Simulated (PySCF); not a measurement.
**Removing the step error of a finite difference**

System: C3H10AlFSi, singlet, geometry from GFN2-xTB (such geometries of metal compounds can be far from the true shape), atoms displaced at random by about 0.03 Å a coordinate. Level: B3LYP/STO-3G, gradient in PySCF. Sums are taken with unrounded values, so a last digit can differ.

Central differences of the energy along x of atom 12 gave a gradient component of 0.029339 Eh/bohr at step 0.05 and 0.025839 Eh/bohr at step 0.2 (atomic units).

Q: Extrapolate to zero step.

A: The leading error of a symmetric difference goes as h², so A(h) = A0 + c h². Then c = (0.025839 - (0.029339))/(0.2² - 0.05²) = -0.0934 (atomic units) and A0 = 0.029339 - c × 0.05² = 0.029573 Eh/bohr. The analytic value from the same program and level (with grid response) is 0.029572 Eh/bohr: the smaller step missed it by -0.000233, the extrapolation by 0.000001.
